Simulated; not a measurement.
Reactions of H₅OPSSi (`O[SiH](P)S`).

Computed with an electronic-structure code on PBE0-D4/def2-TZVP structures; ΔE is electronic, products minus reactants. CCSD(T)/CBS is the MP2 limit (def2-TZVPP, def2-QZVPP) plus CCSD(T) − MP2 in def2-TZVPP, frozen cores. This one scheme is used for every species. DFT in def2-TZVPP. B3LYP here is the variant with VWN-RPA as its local correlation; programs differ in this. def2 core potentials past Kr. For Ga, In, Sb outer-core shells are correlated without core-valence functions, which leaves a few kJ/mol of doubt a bond. Scalar relativity is left out up to krypton. Each species was taken in one conformer, which may not be the lowest.

```tsv
reaction	MP2/CBS(def2) (kJ/mol)	r2SCAN-D4 (kJ/mol)	B2PLYP (kJ/mol)	B3LYP-D4 (kJ/mol)
`O[SiH](P)S` + `[SiH3][GaH2]` → `O[SiH2]S` + `P[SiH2][GaH2]`	-1	2	-1	1
`O[SiH](P)S` + `[OH][SbH2]` → `P[O][SbH2]` + `O[SiH2]S`	33	40	27	29
`O[SiH](P)S` + H₂S → `O[SiH](S)S` + PH₃	-44	-42	-44	-42
`O[SiH](P)S` + disilane → `O[SiH](S)[SiH2][SiH3]` + PH₃	27	23	25	20
`O[SiH](P)S` + `C=C(Cl)CC` → `CC[SiH](O)P` + `C=C(S)Cl`	105	101	102	98
`O[SiH](P)S` + `C[Si](C)(Cl)Cl` → `C[SiH](O)P` + `C[Si](S)(Cl)Cl`	16	17	17	16
`O[SiH](P)S` + `[CH3][InH][CH2]Cl` → `[CH3][InH][PH2]` + `O[SiH](S)CCl`	-54	-56	-57	-58
`O[SiH](P)S` + `OC[SiH2][SiH2]O` → `OC[SiH](O)S` + `O[SiH2][SiH2]P`	-15	-17	-14	-16
```

Give the CCSD(T)/CBS values in the same order. (Best estimate.)

The calculation gave: -1, 33, -42, 22, 102, 16, -53, -15 kJ/mol.

Largest T1 diagnostic: 0.015, for `P[O][SbH2]`.

Wall times of runs on species here (3 to 14 atoms): PBE0-D4/def2-TZVPP single point (23 runs), 0.25 to 6 s each; r2SCAN-D4/def2-TZVPP single point (23 runs), 0.45 to 7.5 s each; PBE0-D4/def2-TZVP relaxation (23 runs), 0.6 s to 2.4 min each; PBE0-D4/def2-TZVP vibrational analysis (18 runs), 2.9 s to 3.7 min each. They ran on 2 to 4 threads of various AMD EPYC, Arm Neoverse and Intel Xeon processors (where recorded). Some hosts were shared, so the times are rough. The program was a development build.
